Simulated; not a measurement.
Hs VI, configuration [Rn] 5f14 6d3.

All-electron calculation, scalar-relativistic Kohn-Sham, SCAN, spin-polarised, spherical densities, finite nucleus; open shells are filled with parallel spins first (spin-orbit coupling, left out, can overturn this in heavy ions); meta-GGA in the generalised Kohn-Sham scheme; Fermi nuclear charge, rms radius 5.97 fm (estimated from 0.836 A^(1/3) + 0.57 fm). Program: a radial shooting solver on a logarithmic mesh with Libxc functionals.

Energy parts (eV):
part                       energy
total                 -1157195.62
kinetic                1486384.26
electron-nucleus      -3037587.77
Hartree                 411304.59
exchange-correlation    -17296.69

Orbitals (lengths in bohr, moments of r in powers of bohr; r(90%) holds 90 % of the orbital's charge):
orbital,occ.,eigenvalue (eV),<r^4>,r(90%),<r>
1s up,1,-174352.1,7.846e-08,0.0199,0.01051
1s down,1,-174352.1,7.846e-08,0.0199,0.01051
2s up,1,-34953.63,9.783e-06,0.0696,0.04406
2s down,1,-34953.55,9.783e-06,0.0696,0.04406
2p up,3,-26938.94,0.00001108,0.0717,0.04358
2p down,3,-26938.86,0.00001108,0.0717,0.04358
3s up,1,-9327.325,0.0003460,0.169,0.1146
3s down,1,-9327.295,0.0003459,0.169,0.1146
3p up,3,-7171.367,0.0004872,0.185,0.1231
3p down,3,-7171.327,0.0004872,0.185,0.1231
3d up,5,-5754.049,0.0003900,0.175,0.1133
3d down,5,-5753.975,0.0003900,0.175,0.1133
4s up,1,-2654.385,0.006516,0.350,0.2448
4s down,1,-2654.262,0.006516,0.350,0.2448
4p up,3,-1954.405,0.01015,0.391,0.2717
4p down,3,-1954.317,0.01015,0.391,0.2717
4d up,5,-1412.037,0.01240,0.413,0.2807
4d down,5,-1411.926,0.01240,0.413,0.2807
4f up,7,-894.3496,0.01166,0.408,0.2680
4f down,7,-894.2334,0.01165,0.408,0.2680
5s up,1,-701.9972,0.09833,0.686,0.4883
5s down,1,-701.6275,0.09843,0.686,0.4884
5p up,3,-472.9306,0.1733,0.791,0.5595
5p down,3,-472.6827,0.1733,0.791,0.5596
5d up,5,-278.7744,0.3083,0.917,0.6353
5d down,5,-278.5795,0.3069,0.916,0.6350
5f up,7,-100.8801,0.9674,1.22,0.7975
5f down,7,-100.3799,0.9315,1.21,0.7929
6s up,1,-161.6239,1.947,1.45,1.028
6s down,1,-160.3048,1.906,1.44,1.023
6p up,3,-104.3108,4.671,1.81,1.273
6p down,3,-102.1947,4.522,1.79,1.264
6d up,3,-58.1413,15.08,2.44,1.688

The highest occupied level is 6d up at -58.141 eV. Summed over all electrons, <r^2> = 43.27 bohr^2, which gives a Langevin (diamagnetic) susceptibility term of -34.3 x 10^-6 cm^3/mol. The electron density at the nucleus is 2.819e+07 e/bohr^3 (large components only). The density falls to 0.001 e/bohr^3 at r = 3.19 bohr. For comparison, the ionisation energy in NIST's Atomic Spectra Database is 64.0 eV (semi-empirical). In exact Kohn-Sham theory the highest level is minus the ionisation energy, but local and semilocal functionals leave it too shallow, through self-interaction and a potential that decays too fast; potentials with the right tail come closer. The spin density at the nucleus is -140.3 e/bohr^3 (1s -1.5, 2s -2.6, 3s 1.1, 4s 13.4, 5s 7.0, 6s -157.6). Spin moment in Bohr magnetons: 3.

Empty levels of this run are not shown, since the potential may be unsettled where no density lies.

Timing: the calculation behind this took 0.41 s of wall time on one thread (processor not recorded).
